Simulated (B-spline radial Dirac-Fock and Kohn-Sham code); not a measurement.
# Auger decay of the 1s hole in At²⁺

System: At²⁺, configuration [Xe] 4f14 5d10 6s2 6p3.

Input file task.json (cfg lists n, l and occupation; rrms is the nuclear radius in fm):

```json
{"items": [{
  "Z": 85,
  "q": 2,
  "cfg": [[1, 0, 2], [2, 0, 2], [2, 1, 6], [3, 0, 2], [3, 1, 6], [3, 2, 10], [4, 0, 2], [4, 1, 6], [4, 2, 10], [4, 3, 14], [5, 0, 2], [5, 1, 6], [5, 2, 10], [6, 0, 2], [6, 1, 3]],
  "A": 210,
  "rrms": 5.5391,
  "do": ["binding", "quiet", "decay"],
  "holes": ["K", "L1", "L2", "L3", "M1", "M2", "M3", "M4", "M5", "N1", "N2", "N3", "N4", "N5", "N6", "N7"]
}]}
```

Command: `python xray_run.py task.json out`

Level of theory: independent-particle rates on relativistic LDA orbitals of the hole state (multipoles up to L = 3, Coulomb Auger matrix elements, transition energies from Dirac-Fock); a radial atomic solver. Kinetic energies are configuration averages from the vacuum level; the two-hole energies are estimated from single-hole states. The rates lack the Breit term, which in heavy atoms raises K-L1L1 and K-L1L2.

| transition | kinetic energy (eV) | width (meV) | share (%) |
| --- | --- | --- | --- |
| K-L1L1 | 60442.7 | 164 | 9.0 |
| K-L1L2 | 61159.9 | 248 | 13.6 |
| K-L2L2 | 61786.4 | 20.2 | 1.1 |
| K-L1L3 | 63756.6 | 169 | 9.2 |
| K-L2L3 | 64410.3 | 380 | 20.8 |
| K-L3L3 | 67002.5 | 135 | 7.4 |
| K-L1M1 | 73780.4 | 66.4 | 3.6 |
| K-L1M2 | 74083.9 | 56.8 | 3.1 |
| K-L2M1 | 74481.2 | 40.4 | 2.2 |
| K-L1M3 | 74681.7 | 40.2 | 2.2 |
| K-L2M3 | 75386.3 | 76.2 | 4.2 |
| K-L3M1 | 77055.0 | 26.8 | 1.5 |
| K-L1N1 | 77111.0 | 17.0 | 0.9 |
| K-L3M2 | 77362.4 | 67.6 | 3.7 |
| K-L3M3 | 77964.1 | 54.8 | 3.0 |
| K-L2N3 | 78109.9 | 18.5 | 1.0 |

The listed channels hold 87 % of the non-radiative rate. Summed by principal shells, of 1.83 eV in all: KLL 61.2 %, KLM 26.2 %, KLN 6.5 %, KMM 2.7 %, KLO 1.4 %, KMN 1.3 %.

Values without a named source are computed, but for edge energies of neutral atoms, which are taken from tables.
